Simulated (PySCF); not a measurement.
Geometry (Å), X unknown:
| atom | x | y | z |
| --- | --- | --- | --- |
| X1 | 0.36 | 0.53 | 0.01 |
| P2 | 2.26 | 0.93 | -1.23 |
| H3 | 3.54 | 0.98 | -0.61 |
| H4 | 2.44 | 2.14 | -1.97 |
| H5 | 2.67 | 0.08 | -2.30 |
| P6 | 0.02 | 2.44 | 1.24 |
| H7 | -0.35 | 3.66 | 0.60 |
| H8 | 1.05 | 3.03 | 2.04 |
| H9 | -0.98 | 2.52 | 2.26 |
| C10 | -0.37 | -1.38 | -0.43 |
| C11 | 0.05 | -2.45 | -1.34 |
| C12 | -1.13 | -0.86 | 0.45 |
| C13 | -2.30 | -0.86 | 1.35 |
| H14 | 1.06 | -2.80 | -1.10 |
| H15 | -0.64 | -3.31 | -1.29 |
| H16 | 0.07 | -2.09 | -2.38 |
| H17 | -2.84 | -1.82 | 1.31 |
| H18 | -3.00 | -0.06 | 1.09 |
| H19 | -1.99 | -0.69 | 2.39 |

Total charge 0, multiplicity 1, PBE0-D3(BJ)/def2-SVP geometry.

GIAO shieldings of the other atoms, PBE0, x2c-TZVPall-2c with free s on X and pcSseg-1 elsewhere, two-component X2C with screened spin–orbit coupling, gas phase (PySCF).

```
                  atoms  spin-free (ppm)  with spin–orbit (ppm)
                C10/C12             78.7                   83.4
                C11/C13            169.7                  171.7
      H3/H4/H5/H7/H8/H9            27.85                  28.10
H14/H15/H16/H17/H18/H19            28.81                  28.83
```

The difference holds spin–orbit coupling.

Question: What is X, and roughly what is its own shielding with spin–orbit coupling?

Answer: X is palladium (Pd); σ = 1627 ppm at X1. The compound is Pd(PH3)2(C2Me2) (C[C]1#[C](C)->[Pd]<-1(<-[PH3])<-[PH3], C4H12P2Pd).

Of two timed runs behind this (inputs of 19 atoms), the shorter needed 86 s of wall time and the longer 5 min, on one thread of Intel Xeon 6975P-C. The hosts were shared with other jobs.
